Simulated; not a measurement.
Species: Gd. Configuration: [Xe] 4f7 5d1 6s2 (the NIST ground configuration). Method: scalar-relativistic Kohn-Sham, r2SCAN, spin-polarised, spherical densities, finite nucleus; open shells are filled with parallel spins first (spin-orbit coupling, left out, can overturn this in heavy ions); meta-GGA in the generalised Kohn-Sham scheme; Fermi nuclear charge, rms radius 5.1569 fm; computed with a radial shooting solver on a logarithmic mesh with Libxc functionals.

Normalised radial functions P(r) = r R(r), r in bohr:

```
   r/bohr * 5s down, o 6s down (the largest magnitude, 0.974, reaches the edge; | marks zero, & curves that meet)
 0.001462                             o *
 0.001997                             |o*
 0.002706                             |o*
 0.003697                             |o *
 0.005051                             |o  *
   0.0069                             |o  *
 0.009427                             |o  *
  0.01288                             |o  *
  0.01759                             |o *
  0.02384                             o*
  0.03257                           *o|
   0.0445                        *   o|
   0.0608                      *    o |
  0.08306                        *   o|
   0.1135                             o *
    0.155                             | o      *
   0.2101                             | o      *
    0.287                           *o|
   0.3921               *         o   |
   0.5357                  *       o  |
   0.7318                             |  o   *
   0.9998                             |     o                  *
    1.366                             |   o                      *
    1.851                          o  |                *
    2.529                  o          |      *
    3.455              o              |*
     4.72                o            *
    6.448                     o       *
    8.809                          o  *
    12.03                            o*
```

5s down: eigenvalue -48.596 eV, 4 radial nodes at r = 0.0266, 0.106, 0.276, 0.655 bohr, <r> = 1.36 bohr, 90 % of the charge inside 1.96 bohr. 6s down: eigenvalue -3.747 eV, 5 radial nodes at r = 0.0266, 0.105, 0.274, 0.639, 1.64 bohr, <r> = 4.30 bohr, 90 % of the charge inside 6.35 bohr.

The run behind this needed 0.33 s of wall time on one thread (processor not recorded).
